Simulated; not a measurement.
Results of a calculation; reference values are marked as such.
Zn, configuration [Ar] 3d10 4s1.75 4d0.25 (fractional occupations, a model configuration). Level of theory: Dirac Kohn-Sham, LDA (Slater exchange, VWN5 correlation), spin-unpolarised, spherical densities, finite nucleus; open shells fill j = l - 1/2 first; Fermi nuclear charge, rms radius 3.9283 fm (a radial shooting solver on a logarithmic mesh with Libxc functionals).

Unscreened Slater integrals over Kohn-Sham orbitals (eV). Large and small components are both included. Empty in this configuration: 4d5/2.

integral,value
"F0(4d3/2,4d3/2)",1.0510
"F2(4d3/2,4d3/2)",0.61142
"F0(4d3/2,4s1/2)",1.2889
"G2(4d3/2,4s1/2)",0.0021105
"F0(4d3/2,3d5/2)",1.2894
"F2(4d3/2,3d5/2)",0.0055415
"G2(4d3/2,3d5/2)",0.00031100
"G4(4d3/2,3d5/2)",0.00020894
"F0(4d3/2,3d3/2)",1.2894
"F2(4d3/2,3d3/2)",0.0054384
"G0(4d3/2,3d3/2)",0.00039346
"G2(4d3/2,3d3/2)",0.00031033
"F0(4d3/2,4d5/2)",1.0510
"F2(4d3/2,4d5/2)",0.61143
"G2(4d3/2,4d5/2)",0.61143
"G4(4d3/2,4d5/2)",0.41715
"F0(4s1/2,4s1/2)",9.6382
"F0(4s1/2,3d5/2)",12.376
"G2(4s1/2,3d5/2)",1.3916
"F0(4s1/2,3d3/2)",12.388
"G2(4s1/2,3d3/2)",1.3658
"F0(4s1/2,4d5/2)",1.2888
"G2(4s1/2,4d5/2)",0.0020855
"F0(3d5/2,3d5/2)",28.225
"F2(3d5/2,3d5/2)",12.695
"F4(3d5/2,3d5/2)",7.8325
"F0(3d5/2,3d3/2)",28.346
"F2(3d5/2,3d3/2)",12.754
"G2(3d5/2,3d3/2)",12.740
"G4(3d5/2,3d3/2)",7.8617
"F0(3d5/2,4d5/2)",1.2893
"F2(3d5/2,4d5/2)",0.0055473
"F4(3d5/2,4d5/2)",0.00040583
"G0(3d5/2,4d5/2)",0.00041083
"G2(3d5/2,4d5/2)",0.00032319
"G4(3d5/2,4d5/2)",0.00021670
"F0(3d3/2,3d3/2)",28.469
"F2(3d3/2,3d3/2)",12.815
"F0(3d3/2,4d5/2)",1.2893
"F2(3d3/2,4d5/2)",0.0054443
"G2(3d3/2,4d5/2)",0.00032192
"G4(3d3/2,4d5/2)",0.00021563
"F0(4d5/2,4d5/2)",1.0510
"F2(4d5/2,4d5/2)",0.61143
"F4(4d5/2,4d5/2)",0.41716

The calculation behind this took 0.14 s of wall time on one thread (processor not recorded).
